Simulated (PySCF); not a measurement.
Bond length, frequency and bond energy of AtC by level of theory

State: ²Π (doublet), unpaired electrons π ↑. Set-up: PySCF, scalar-relativistic core potentials, basis sets At def2-SVPD with ECP60, C def2-SVPD. De refers to At + C in their high-spin ground configurations, without counterpoise correction. The functionals are run spin-unrestricted. A positive dipole means At(−)C(+). Levels whose curve was spin-contaminated or gave no clean fit are not listed.

```tsv
Level	Re (Å)	ωe (cm⁻¹)	De (eV)	μ (D)
UHF-CCSD	2.177	551	2.01	n/a
UHF-CCSD(T)	2.179	554	2.24	n/a
PBE	2.162	575	3.19	-2.05
PBEsol	2.148	589	3.42	-2.09
r²SCAN	2.161	578	2.73	-1.93
r²SCANh	2.155	584	2.58	-1.88
PBE0	2.146	594	2.69	-1.91
B97-3	2.151	588	2.56	-1.95
```

(1) Which functional lies closest to UHF-CCSD(T) in De, which farthest, and by how much do they differ from it?

(2) What does the step from GGA to meta-GGA do here, going from PBE to r²SCAN?

(3) What does the triples do here, going from UHF-CCSD to UHF-CCSD(T)?

Correlated steps freeze 5 core orbitals. Correlated levels converge slowly with the basis: in double zeta they bind strong bonds too weakly, by up to about 1 eV, and carry superposition errors of some tenths. Spin–orbit coupling is left out, which matters for elements this heavy, above all for dissociation energies. The state was picked by a PBE0 search and need not be the measured ground state.

The whole job (state search and all levels along the bond) took about 3.6 min on 1 thread of Arm Neoverse V1 (shared host), peak memory 0.67 GiB.

## Answers

(1) Closest is B97-3 (-2.8 pm in Re, +6.1 % in ωe, +0.32 eV in De against UHF-CCSD(T) in the same basis), farthest PBEsol (-3.1 pm in Re, +6.3 % in ωe, +1.18 eV in De). CCSD(T) converges more slowly with the basis than the functionals do and binds too weakly in this one, so the order can change at the basis-set limit.

(2) r²SCAN less PBE: -0.1 pm in Re, +0.5 % in ωe, -0.46 eV in De. 

(3) UHF-CCSD(T) less UHF-CCSD: +0.2 pm in Re, +0.5 % in ωe, +0.23 eV in De. Correlation nearly always deepens the well. The bond lengthens, as in strong covalent bonds, where excitations into antibonding orbitals dominate.
